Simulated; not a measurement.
Rf, configuration [Rn] 5f14 6d2 7s2. Calculated with a radial shooting solver on a logarithmic mesh with Libxc functionals: scalar-relativistic Kohn-Sham, LDA (Slater exchange, VWN5 correlation), spin-polarised, spherical densities, finite nucleus; open shells are filled with parallel spins first (spin-orbit coupling, left out, can overturn this in heavy ions); Fermi nuclear charge, rms radius 5.95 fm (estimated from 0.836 A^(1/3) + 0.57 fm); hard spherical wall at 5 bohr.

Radial electron density D(r) = 4 pi r^2 rho(r):

```
   r/bohr * D(r) (the largest magnitude, 212, reaches the edge; | marks zero)
 0.002423 |                         *
 0.003258 |                                *
 0.004346 |                                     *
 0.005843 |                                        *
 0.007855 |                                       *
  0.01048 |                                    *
  0.01409 |                                  *
  0.01894 |                                      *
  0.02526 |                                               *
  0.03396 |                                                      *
  0.04566 |                                                 *
  0.06139 |                                           *
  0.08188 |                                                 *
   0.1101 |                                                    *
    0.148 |                                      *
   0.1974 |                                     *
   0.2654 |                                       *
   0.3568 |                      *
   0.4759 |              *
   0.6398 |              *
   0.8602 |        *
    1.157 |    *
    1.543 |  *
    2.074 |*
    2.788 |*
    3.719 *
```

D(r) has 5 maxima, at r = 0.00654, 0.0351, 0.101, 0.239, 0.550 bohr, and minima at 0.0141, 0.0624, 0.174, 0.480 bohr, inside which lie 1.80, 10.68, 30.33, 63.37 electrons.

Time and hardware: the calculation behind this needed 0.38 s of wall time on one thread (processor not recorded).
